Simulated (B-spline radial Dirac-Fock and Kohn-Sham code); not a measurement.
Compton profile of Cf⁴⁺

System: Cf⁴⁺, configuration [Rn] 5f8.

Input of the calculation (task.json; shells as n, l, electrons):

```json
{"items": [{
  "Z": 98,
  "q": 4,
  "cfg": [[1, 0, 2], [2, 0, 2], [2, 1, 6], [3, 0, 2], [3, 1, 6], [3, 2, 10], [4, 0, 2], [4, 1, 6], [4, 2, 10], [4, 3, 14], [5, 0, 2], [5, 1, 6], [5, 2, 10], [5, 3, 8], [6, 0, 2], [6, 1, 6]],
  "A": 251,
  "rrms": 5.8435,
  "do": ["scatter"],
  "s": [0.0, 0.05, 0.1, 0.15, 0.2, 0.25, 0.3, 0.35, 0.4, 0.45, 0.5, 0.6, 0.7, 0.8, 0.9, 1.0, 1.1, 1.2, 1.4, 1.6, 1.8, 2.0, 2.5, 3.0, 3.5, 4.0, 5.0, 6.0],
  "pz": [0, 0.1, 0.2, 0.3, 0.4, 0.5, 0.6, 0.8, 1.0, 1.2, 1.4, 1.6, 1.8, 2.0, 2.5, 3.0, 4.0, 5.0, 7.0, 10.0, 15.0, 20.0, 30.0, 40.0, 60.0, 100.0],
  "hv_scatter": [2000, 5000, 10000, 17479.3, 20000, 30000, 50000, 500000]
}]}
```

Run with: `python xray_run.py task.json out`

Calculated with a radial B-spline solver, using the impulse approximation on Dirac-Fock orbitals of the configuration average with a finite nucleus. pz is in atomic units of momentum; subshell profiles are per electron, for a selection of subshells; open shells are spread over both j values by their weights.

| pz | J total | J 3p3/2 | J 4p1/2 | J 5f5/2 | J 6p3/2 |
| --- | --- | --- | --- | --- | --- |
| 0 | 9.227 | 0.0350 | 0.0648 | 0.140 | 0.371 |
| 0.2 | 9.176 | 0.0350 | 0.0648 | 0.140 | 0.370 |
| 0.3 | 9.109 | 0.0350 | 0.0648 | 0.140 | 0.368 |
| 0.4 | 9.009 | 0.0350 | 0.0648 | 0.140 | 0.363 |
| 0.5 | 8.874 | 0.0350 | 0.0648 | 0.140 | 0.354 |
| 0.6 | 8.703 | 0.0350 | 0.0648 | 0.140 | 0.340 |
| 0.8 | 8.267 | 0.0350 | 0.0648 | 0.140 | 0.296 |
| 1 | 7.750 | 0.0350 | 0.0647 | 0.140 | 0.236 |
| 1.2 | 7.221 | 0.0350 | 0.0647 | 0.139 | 0.172 |
| 1.4 | 6.737 | 0.0350 | 0.0646 | 0.137 | 0.116 |
| 1.6 | 6.323 | 0.0350 | 0.0644 | 0.133 | 0.0737 |
| 1.8 | 5.976 | 0.0350 | 0.0642 | 0.128 | 0.0460 |
| 2 | 5.680 | 0.0350 | 0.0639 | 0.122 | 0.0303 |
| 2.5 | 5.030 | 0.0349 | 0.0629 | 0.102 | 0.0200 |
| 3 | 4.392 | 0.0348 | 0.0611 | 0.0793 | 0.0195 |
| 4 | 3.248 | 0.0344 | 0.0554 | 0.0412 | 0.0109 |
| 5 | 2.521 | 0.0337 | 0.0469 | 0.0185 | 0.00382 |
| 7 | 1.835 | 0.0310 | 0.0272 | 0.00345 | 0.00202 |
| 10 | 1.185 | 0.0239 | 0.00858 | 0.00184 | 0.000793 |
| 15 | 0.5951 | 0.0108 | 0.00466 | 0.00110 | 0.000218 |
| 20 | 0.3431 | 0.00372 | 0.00329 | 0.000385 | 0.000133 |
| 30 | 0.1404 | 0.00153 | 0.000495 | 3.92e-05 | 1.74e-05 |
| 40 | 0.06851 | 0.00133 | 0.000264 | 4.80e-06 | 1.47e-05 |
| 60 | 0.02283 | 0.000447 | 0.000173 | < 1e-6 | 5.69e-06 |
| 100 | 0.005621 | 3.80e-05 | 2.99e-05 | < 1e-6 | < 1e-6 |

J(0) = 9.227. The 6p3/2 subshell gives the largest part, 16 %.

Mean momentum ⟨p⟩ by subshell (a.u.): 1s1/2 127, 2s1/2 44.8, 2p1/2 57.8, 2p3/2 44.5, 3s1/2 21.9, 3p1/2 26.1, 3p3/2 22.1, 3d3/2 26.5, 3d5/2 25.4, 4s1/2 11.8, 4p1/2 13.3, 4p3/2 11.7, 4d3/2 13.2, 4d5/2 12.7, 4f5/2 14.0, 4f7/2 13.8, 5s1/2 6.05, 5p1/2 6.53, 5p3/2 5.76, 5d3/2 5.91, 5d5/2 5.69, 5f5/2 4.80, 5f7/2 4.69, 6s1/2 2.63, 6p1/2 2.71, 6p3/2 2.30.
